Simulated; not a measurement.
Values are calculated unless marked as measured or tabulated.
Removal energies from the dubnium ion Db2+, [Rn] 5f14 6d3, by Delta-SCF beside the eigenvalue of the level emptied. Level of theory: non-relativistic Kohn-Sham, PBE, spin-polarised, spherical densities, point nucleus (a radial shooting solver on a logarithmic mesh with Libxc functionals). Open shells are filled with parallel spins first.

removed from              final configuration  Delta-SCF (eV)  -eigenvalue (eV)
6d                              [Rn] 5f14 6d2          24.291            19.361
6p                          [Hg] 5f14 6p5 6d3          51.789            45.786
5f                              [Rn] 5f13 6d3          59.323            50.524
6s            [Xe] 4f14 5d10 5f14 6s1 6p6 6d3          72.030            65.601

Timing: 5 timed runs behind this took 0.37 to 0.39 s of wall time each (median 0.38 s), on one thread (processor not recorded).
